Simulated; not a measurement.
Isolated molecules relaxed with PBE0-D4/def2-TZVP; ΔE leaves out vibrations. CCSD(T)/CBS adds triple-zeta CCSD(T) − MP2 to the extrapolated MP2 energy (def2 sets, frozen cores). Functionals use def2-TZVPP. B3LYP here is the variant with VWN-RPA as its local correlation; programs differ in this. For Br, Se outer-core shells are correlated without core-valence functions, which leaves a few kJ/mol of doubt a bond. Scalar relativity is left out up to krypton. Each species was taken in one conformer, which may not be the lowest. Close contacts that the SMILES don't draw, and that count in the energies: Br···Al 2.72 Å in `[OH][AlH][CH2]Br`; Se···Al 2.72 Å in `[OH][AlH][CH2][SeH]`.

Consider the formal exchange of groups at the Se–C bond: `OC(O)[SeH]` + `[OH][AlH][CH2]Br` → `[OH][AlH][CH2][SeH]` + `OC(O)Br`.

`OC(O)[SeH]`:

```xyz
8

O     0.218   -0.587    1.285
C     0.322    0.220    0.178
O    -0.551    1.255    0.405
Se   -0.075   -0.764   -1.536
H     0.748   -1.374    1.134
H     1.353    0.571    0.012
H    -0.587    1.797   -0.388
H    -1.429   -1.119   -1.092
```

`[OH][AlH][CH2]Br`:

Cartesian coordinates in Å:
```
O -0.840 1.897 -0.072
Al 0.301 0.709 -0.468
C -0.011 -1.172 -0.029
Br 1.060 -0.849 1.631
H -1.632 1.751 0.441
H 1.584 1.151 -1.261
H -0.979 -1.526 0.318
H 0.518 -1.961 -0.559
```

`[OH][AlH][CH2][SeH]`:

```xyz
9

O     0.565   -1.646   -1.340
Al    0.646   -0.134   -0.564
C    -0.157   -0.060    1.200
Se   -1.740    0.811    0.340
H     0.789   -1.767   -2.261
H     1.395    1.107   -1.200
H    -0.550   -1.006    1.573
H     0.171    0.557    2.032
H    -1.118    2.138    0.220
```

`OC(O)Br`:

Z-matrix (Å, degrees):
```
C
O 1 1.380
Br 1 1.971 2 105.0
O 1 1.364 2 113.6 3 -122.7
H 1 1.090 2 113.7 3 114.2
H 2 0.965 1 107.3 3 -176.5
H 4 0.966 1 108.3 2 55.5
```

```json
{"level": "PBE-D4", "ΔE (kJ/mol)": "-25.4", "difference from CCSD(T)/CBS": "0.1"}
{"level": "B3LYP-D4", "ΔE (kJ/mol)": "-23.1", "difference from CCSD(T)/CBS": "2.4"}
{"level": "ωB97X-V", "ΔE (kJ/mol)": "-26.0", "difference from CCSD(T)/CBS": "-0.5"}
{"level": "ωB97M-V", "ΔE (kJ/mol)": "-25.7", "difference from CCSD(T)/CBS": "-0.2"}
{"level": "r2SCAN", "ΔE (kJ/mol)": "-24.7", "difference from CCSD(T)/CBS": "0.8"}
{"level": "B3LYP", "ΔE (kJ/mol)": "-22.1", "difference from CCSD(T)/CBS": "3.4"}
{"level": "MP2/def2-TZVPP", "ΔE (kJ/mol)": "-28.6", "difference from CCSD(T)/CBS": "-3.1"}
{"level": "CCSD(T)/def2-TZVPP", "ΔE (kJ/mol)": "-26.3", "difference from CCSD(T)/CBS": "-0.8"}
{"level": "HF/CBS(def2)", "ΔE (kJ/mol)": "-21.1", "difference from CCSD(T)/CBS": "4.4"}
{"level": "CCSD/CBS(def2)", "ΔE (kJ/mol)": "-25.2", "difference from CCSD(T)/CBS": "0.3"}
{"level": "CCSD(T)/CBS", "ΔE (kJ/mol)": "-25.5", "difference from CCSD(T)/CBS": "0"}
```

Largest T1 diagnostic among the species: 0.011.

In def2-TZVPP, CCSD(T) changes the Hartree–Fock value by −5.0 kJ/mol (the triples alone add −0.3 kJ/mol) and MP2 changes it by −7.2 kJ/mol.

CCSD(T)/CBS has its own doubt, a few kJ/mol and more with outer-core shells, so smaller differences from it don't rank the levels.

Wall-clock times of runs on species here (7 to 9 atoms): PBE-D4/def2-TZVPP single point (4 runs), 1.7 to 3.5 s each; B3LYP-D4/def2-TZVPP single point (4 runs), 3.2 to 6.5 s each; wB97X-V/def2-TZVPP single point (4 runs), 6 to 10 s each; wB97M-V/def2-TZVPP single point (4 runs), 8.5 to 15 s each; PBE0-D4/def2-TZVP relaxation (4 runs), 19 to 42 s each; PBE0-D4/def2-TZVP vibrational analysis (3 runs), 2 to 2.7 min each. They ran on 2 to 4 threads of various Arm Neoverse and Intel Xeon processors (where recorded). Some hosts were shared, and the program was a development build.
